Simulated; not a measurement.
The numbers below are computed, except where a source is named.
Species: Ta. Configuration: [Kr] 4d10 4f14 5s2 5p5.5 5d3 6s2 7s0.5 (fractional occupations, a model configuration). Code: a radial shooting solver on a logarithmic mesh with Libxc functionals. Model: Dirac Kohn-Sham, AM05, spin-unpolarised, spherical densities, finite nucleus; open shells fill j = l - 1/2 first; Fermi nuclear charge, rms radius 5.3507 fm.

Spin-orbit splittings of the eigenvalues, e(l+1/2) - e(l-1/2), with zeta = 2 splitting/(2l+1) and mean radii in bohr:

\begin{tabular}{lrrrrr}
shell & occ. & splitting (eV) & zeta (eV) & <r> j=l-1/2 & <r> j=l+1/2 \\ \hline
2p & 6 & 1269 & 845.7 & 0.06490 & 0.07273 \\
3p & 6 & 273.0 & 182.0 & 0.1944 & 0.2089 \\
3d & 10 & 59.53 & 23.81 & 0.1830 & 0.1875 \\
4p & 6 & 63.05 & 42.03 & 0.4646 & 0.4979 \\
4d & 10 & 11.59 & 4.634 & 0.5166 & 0.5282 \\
4f & 14 & 1.989 & 0.5683 & 0.6322 & 0.6429 \\
5p & 5.5 & 8.933 & 5.956 & 1.214 & 1.319 \\
5d & 3 & 0.6727 & 0.2691 & 2.038 & 2.119 \\
\end{tabular}

Time and hardware: the run behind this needed 0.24 s of wall time on one thread (processor not recorded).
